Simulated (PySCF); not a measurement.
A PySCF script (with the pyscf-properties extension) for the NMR shieldings of SMILES [SiH3][Ge@H]1[CH2]O[SiH2]1, CH8GeOSi2, on a GFN2-xTB geometry:

```python
import basis_set_exchange as bse
import numpy as np
from pyscf import gto, dft
from pyscf.prop import nmr

atoms = """
Si    2.427372   -0.147557   -0.226107
Ge    0.143920    0.323707   -0.606544
C    -1.079839   -1.109406    0.139389
O    -2.047899   -0.270544    0.780265
Si   -1.694416    1.301296    0.539661
H     2.867352   -1.329718   -0.968623
H     3.259208    0.983170   -0.639173
H     2.660710   -0.387288    1.199634
H    -0.093139    0.239676   -2.126873
H    -1.603144   -1.744844   -0.580864
H    -0.652784   -1.773144    0.898575
H    -2.745845    1.945978   -0.243798
H    -1.445883    1.969159    1.816730
"""
names = dict.fromkeys(["Si", "Ge", "C", "O", "H"], "pcSseg-1")
basis = {el: gto.basis.parse(bse.get_basis(n, elements=[el], fmt="nwchem")) for el, n in names.items()}
mol = gto.M(atom=atoms, basis=basis, charge=0, verbose=0)
mf = dft.RKS(mol, xc="PBE0")
mf.grids.level = 2
mf.grids.alignment = dft.numint.BLKSIZE   # the property module wants whole blocks of grid points
mf.conv_tol = 1e-9
mf.kernel()

calc = nmr.RKS(mf)   # GIAO
C = mf.mo_coeff
Co = C[:, mf.mo_occ > 0]
resp = mf.gen_response(singlet=True, hermi=2)
def vind(x):   # induced exchange potential for any number of trial vectors
    d = np.einsum("pi,xij,qj->xpq", C, 2 * x.reshape(-1, C.shape[1], Co.shape[1]), Co, optimize=True)
    return np.einsum("xpq,pi,qj->xij", resp(d - d.transpose(0, 2, 1)), C, Co, optimize=True).ravel()
mo1, _ = nmr.rhf.solve_mo1(calc, with_cphf=vind)
sigma = calc.kernel(mo1)
for i, s in enumerate(sigma):   # ppm
    w = np.linalg.eigvalsh((s + s.T) / 2)
    print("%2d %-2s iso %8.1f  s11 %8.1f  s22 %8.1f  s33 %8.1f" % (i, mol.atom_pure_symbol(i), w.mean(), *w))
```

Question: Give the expected output.

Answer: 
```
 0 Si iso    454.9  s11    437.6  s22    451.1  s33    475.9
 1 Ge iso   1518.7  s11   1284.7  s22   1515.3  s33   1756.1
 2 C  iso    114.0  s11     61.5  s22     99.3  s33    181.2
 3 O  iso    277.9  s11    205.0  s22    233.7  s33    395.1
 4 Si iso    337.2  s11    256.6  s22    313.0  s33    442.0
 5 H  iso     28.0  s11     24.2  s22     25.8  s33     34.1
 6 H  iso     28.0  s11     24.4  s22     25.5  s33     34.1
 7 H  iso     27.8  s11     23.9  s22     25.9  s33     33.5
 8 H  iso     26.4  s11     20.8  s22     22.5  s33     35.9
 9 H  iso     26.5  s11     22.1  s22     26.1  s33     31.3
10 H  iso     26.8  s11     21.9  s22     27.0  s33     31.4
11 H  iso     25.5  s11     22.2  s22     23.6  s33     30.8
12 H  iso     25.6  s11     22.5  s22     23.6  s33     30.7
```

These numbers come from an equivalent density-fitted implementation of the same equations, which agrees with the script to about 0.01 ppm for H and up to a few tenths of a ppm for heavy atoms, so last digits may differ.

Relativistic effects, spin–orbit coupling among them, are left out; they matter for Ge and for the light atoms bonded to it.

Size and cost of the density-fitted run: 163 basis functions, 25 s wall time on 1 thread of an Arm Neoverse V1, shared host; peak memory 0.82 GiB.
